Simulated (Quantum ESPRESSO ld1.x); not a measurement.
Species: Cm3+. Configuration: [Rn] 5f5.75 6d1.25 (fractional occupations, a model configuration).

Calculated with ld1.x of Quantum ESPRESSO 7.5: scalar-relativistic Kohn-Sham, relativistic LDA (MacDonald-Vosko exchange, VWN5 correlation), spin-unpolarised, spherical densities, point nucleus.

Energy parts (hartree):
part                      energy
total                 -31131.963
kinetic                37229.432
electron-nucleus      -79347.014
Hartree                11405.491
exchange-correlation    -419.872

Orbitals (lengths in bohr, moments of r in powers of bohr):
orbital  occ.  eigenvalue (hartree)   <1/r>
1s          2              -4704.32   132.6
2s          2              -895.809   31.25
2p          6              -733.359   25.42
3s          2              -230.420   11.47
3p          6              -185.760   9.849
3d         10              -149.678   9.100
4s          2              -61.1165   5.024
4p          6              -46.5410   4.365
4d         10              -32.7921   3.946
4f         14              -18.4756   3.612
5s          2              -14.8402   2.306
5p          6              -10.2083   1.976
5d         10              -5.57998   1.658
6s          2              -3.10810   1.002
6p          6              -1.95639  0.8000
5f       5.75              -1.33838   1.144
6d       1.25              -0.93064  0.5484

The highest occupied level is 6d at -25.324 eV. The density falls to 0.001 e/bohr^3 at r = 3.70 bohr.

Time and hardware: the calculation behind this needed 0.82 s of wall time on one thread (processor not recorded).
